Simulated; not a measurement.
The first iterations of a band of C₂H₅ClSSi (10 atoms, charge 0, multiplicity 1).

The calculation used an electronic-structure code, RKS PBE0-D4/def2-SVP.

| Property | Result |
| --- | --- |
| movable images | 5 |
| climbing image | yes |
| spring | 5.0 eV/Å² |
| optimiser | quadratic models (default) |
| start path | through a guess of the saddle point |
| force threshold | 0.05 eV/Å |
| iteration limit | 60 |
| end points | relaxed |

First end point:

```xyz
10
Properties=species:S:1:pos:R:3
Si -1.384 -0.968 -0.107
C 0.299 -0.151 -0.113
Cl 1.597 -1.136 -0.747
C 0.541 1.098 0.328
S 2.038 1.977 0.383
H -2.360 0.012 0.457
H -1.780 -1.343 -1.497
H -1.357 -2.203 0.731
H -0.304 1.676 0.717
H 2.793 0.987 -0.148
```

Last end point:

```xyz
10
Properties=species:S:1:pos:R:3
Si -1.539 -1.180 -0.208
C 0.039 -0.168 -0.186
Cl 1.481 -1.132 -0.689
C 0.059 1.118 0.173
S 1.576 1.962 0.040
H -2.671 -0.345 0.285
H -1.822 -1.650 -1.599
H -1.375 -2.385 0.661
H 1.645 2.563 1.253
H 2.689 1.165 0.272
```

| iteration | highest image above the first end (eV) | largest band force component (eV/Å) |
| --- | --- | --- |
| 1 | 5.318 | 4.266 |
| 2 | 4.542 | 2.622 |
| 3 | 4.198 | 4.659 |
| 4 | 4.034 | 2.040 |
| 5 | 4.127 | 1.438 |
| 6 | 4.056 | 0.963 |
| 7 | 3.904 | 0.621 |
| 8 | 3.761 | 1.737 |
| 9 | 3.641 | 0.950 |
| 10 | 3.918 | 0.732 |
| 11 | 3.994 | 1.080 |
| 12 | 3.947 | 0.533 |
| 13 | 3.955 | 0.473 |
| 14 | 3.941 | 0.400 |
| 15 | 3.937 | 0.244 |
| 16 | 3.934 | 0.123 |
| 17 | 3.930 | 0.113 |
| 18 | 3.927 | 0.114 |
| 19 | 3.922 | 0.127 |
| 20 | 3.912 | 0.153 |

Q: Does the band converge within its limit, and where does its top end?

A: It did not converge within its limit. It ended after 60 iterations with the highest image 3.738 eV above the first end. The band didn't meet its force threshold, so its energies are provisional: the largest band force was still 0.40 eV/Å, and over the last iterations the top stayed at 3.74 eV. Neighbouring images lie up to 3.2 Å apart, so the band is torn or far too coarse. Inner images lie below an end point, which means an intermediate or an end that isn't the lowest structure nearby. The orbitals stay closed-shell, which can raise the energy where a bond breaks towards radicals; this wasn't checked here.

Run time: 12 min on 2 threads of Arm Neoverse V2 (shared host), peak memory 0.26 GiB.
